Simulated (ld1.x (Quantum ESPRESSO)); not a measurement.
Transferability test, ultrasoft potential for Ge (Z = 32)

germanium (Ge), ultrasoft, made with ld1.x (Quantum ESPRESSO) 7.5 (PBEsol, non-relativistic). Core [Ar], reference 3d10 4s1.75 4p2.25. Waves: 4s (bound): rcut 1.50, rcutus 1.80 bohr; 4s channel at 4.15 Ry: rcut 1.50, rcutus 1.80 bohr; 4p (bound): rcut 1.95, rcutus 2.40 bohr; 4p channel at 0.4 Ry: rcut 1.95, rcutus 2.40 bohr; 3d (bound): rcut 1.10, rcutus 1.30 bohr; 3d channel at -1.35 Ry: rcut 1.10, rcutus 1.30 bohr. Local part: all-electron potential smoothed inside 2.30 bohr (lloc = -1). Core correction: Bessel-smoothed model core inside 0.95 bohr. Augmentation charge: PSQ, inside the norm-conserving radii.

Energies are relative to the spin-unpolarised reference configuration 3d10 4s1.75 4p2.25; without spin polarisation the order of configurations can differ from experiment.

```tsv
valence configuration	charge	ΔE all-electron (eV)	error AE − PS (meV)
3d10 4s2 4p2	0	-1.877	0.0
3d10 4s2 4p1	+1	5.609	-1.2
3d10 4s2 4p0	+2	21.069	-8.5
3d10 4s2 4p1.5	+0.5	0.946	-0.4
3d10 4s2 4p2.3	-0.3	-2.771	0.0
3d10 4s1 4p2	+1	13.917	-0.5
3d10 4s1 4p3	0	5.720	-0.6
```

Levels in the configuration 3d10 4s2 4p1.5:

| level | all-electron (eV) | pseudo (eV) |
| --- | --- | --- |
| 3d | -34.387 | -34.340 |
| 4s | -15.268 | -15.268 |
| 4p | -7.426 | -7.427 |

Cost: the calculation behind this took 1.1 s of wall time on one thread (processor not recorded).
